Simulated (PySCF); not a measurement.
## Bond energies at PBE0/def2-TZVPP beside a composite method

PySCF, lowest determinants of a PBE0 search. The composite is CCSD(T) extrapolated to the basis-set limit from two correlation-consistent sets, with core-valence (CV) and scalar-relativistic (SR) terms as its label shows; it has no spin–orbit coupling and nothing beyond (T).

```
species  state (unpaired electrons)  De PBE0 (eV)  De composite (eV)              composite  dissociates to
    AtI      singlet (closed shell)          1.94               1.91        CCSD(T)/CBS(TQ)          At + I
    SiO      singlet (closed shell)          7.90               8.31  CCSD(T)/CBS(TQ)+CV+SR          Si + O
    AlF      singlet (closed shell)          6.76               7.09  CCSD(T)/CBS(TQ)+CV+SR          Al + F
    BBr      singlet (closed shell)          4.58               4.58     CCSD(T)/CBS(TQ)+CV          B + Br
   SbCl              triplet (π ↑↑)          3.20               3.04        CCSD(T)/CBS(DT)         Sb + Cl
    KBr      singlet (closed shell)          3.90               3.94        CCSD(T)/CBS(DT)          K + Br
    HgF               doublet (σ ↑)          1.42               1.36        CCSD(T)/CBS(DT)          Hg + F
     PN      singlet (closed shell)          5.98               6.30  CCSD(T)/CBS(TQ)+CV+SR           P + N
```

Task: Does PBE0 bind more or less than the composite, by how much on average, and where is the difference largest?

Result: PBE0/def2-TZVPP binds less on average, method and basis taken together: the mean signed difference is -0.11 eV and the mean absolute one 0.17 eV; it is largest for SiO (-0.41 eV).

The molecules are drawn from runs that passed checks on state, spin purity and fit, so the hardest cases are missing and the errors look smaller than over all diatomics.

Correlated steps freeze the inner cores (5 to 19 orbitals); shallow outer-core shells are correlated. These are scalar-relativistic numbers at best; spin–orbit coupling would shift them, the dissociation energy most. Where the molecule has an RHF reference, its open-shell atoms are computed with UHF. The CCSD T1 diagnostic is raised in HgF, SiO, a sign that a single reference may not be enough there. States were picked by a PBE0 search and need not be the measured ground states.
